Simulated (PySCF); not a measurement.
How exact exchange moves a shielding

Molecule: SMILES CBCB(F)F, C$_{2}$H$_{6}$B$_{2}$F$_{2}$.

Geometry:
| atom | x (Å) | y (Å) | z (Å) |
| --- | --- | --- | --- |
| C1 | 1.597 | -0.180 | 0.624 |
| B2 | 0.614 | -0.110 | -0.585 |
| C3 | -0.736 | 0.687 | -0.520 |
| B4 | -1.787 | -0.304 | 0.061 |
| F5 | -1.932 | -0.478 | 1.365 |
| F6 | -2.556 | -1.051 | -0.710 |
| H7 | 2.350 | 0.611 | 0.425 |
| H8 | 2.166 | -1.120 | 0.682 |
| H9 | 1.145 | 0.050 | 1.600 |
| H10 | 0.895 | -0.681 | -1.619 |
| H11 | -0.656 | 1.526 | 0.190 |
| H12 | -1.067 | 1.018 | -1.515 |

GIAO shieldings (ppm, equivalent atoms averaged) in PySCF 2.14 on the PBE0-D3(BJ)/def2-SVP geometry, basis pcSseg-2, gas phase, non-relativistic:

| functional | exact exchange (%) | σ(C3) | σ(C1) | σ(B2) | σ(B4) |
| --- | --- | --- | --- | --- | --- |
| BLYP | 0 | 143.0 | 157.3 | 1.5 | 64.9 |
| BP86 | 0 | 146.1 | 160.9 | 5.0 | 67.9 |
| PBE | 0 | 145.9 | 160.8 | 3.1 | 67.2 |
| B3LYP | 20 | 149.1 | 162.1 | 6.7 | 68.9 |
| PBE0 | 25 | 153.4 | 166.5 | 10.0 | 72.1 |
| BHandHLYP | 50 | 157.0 | 168.1 | 15.2 | 75.0 |
| HF | 100 | 168.8 | 176.9 | 31.8 | 86.1 |

(1) Fit each shielding as a line in the percentage of exact exchange.

(2) What does the line predict for mPW1PW91 (25 %), and what does the run give?

## Answers

(1) σ(C3) = 145.3 + 0.24 x (rms 1.3 ppm); σ(C1) = 159.9 + 0.17 x (rms 1.5 ppm); σ(B2) = 2.6 + 0.28 x (rms 1.4 ppm); σ(B4) = 66.4 + 0.19 x (rms 1.1 ppm). The functionals also differ in their semilocal parts, which the line can't hold; Hartree–Fock has no correlation at all.

(2) σ(C3): 151.3 predicted, 153.2 computed; σ(C1): 164.2 predicted, 166.2 computed; σ(B2): 9.6 predicted, 10.6 computed; σ(B4): 71.2 predicted, 72.0 computed ppm.

Run times: 8 timed runs behind this (inputs of 12 atoms) took 23 to 52 s of wall time each (median 41 s), on one thread of Arm Neoverse V1. Of these: HF/pcSseg-2 NMR shielding, 23 s; mPW1PW91/pcSseg-2 NMR shielding, 39 s; B3LYP/pcSseg-2 NMR shielding, 41 s; BHandHLYP/pcSseg-2 NMR shielding, 41 s; BP86/pcSseg-2 NMR shielding, 52 s; PBE/pcSseg-2 NMR shielding, 52 s. This isn't a like-for-like benchmark. The hosts were shared, so the times are rough.
